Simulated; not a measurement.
TiSi4. Charge 0, multiplicity 1. Geometry relaxed at r2SCAN-D4/def2-SVP.

```csv
atom,x (Å),y (Å),z (Å)
Ti1,0.414,-1.088,-1.516
Si2,-1.126,0.517,-0.697
Si3,1.267,0.631,-0.126
Si4,-0.133,-1.175,0.788
Si5,-0.422,1.115,1.551
```

The relaxation made no stability test and no search for a lower SCF solution. The structure comes from a short search, and lower isomers may exist.

Q: Estimate the harmonic wavenumbers at RKS r2SCAN-D4/def2-SVP (unscaled). Is this a minimum?

A: 205, 205, 327, 328, 328, 364, 364, 459, 478 cm⁻¹. Yes, no mode is imaginary beyond noise. Zero-point energy 18.3 kJ/mol. Hardware: 4 threads of Arm Neoverse V2 on a shared host. Wall time 63 s.
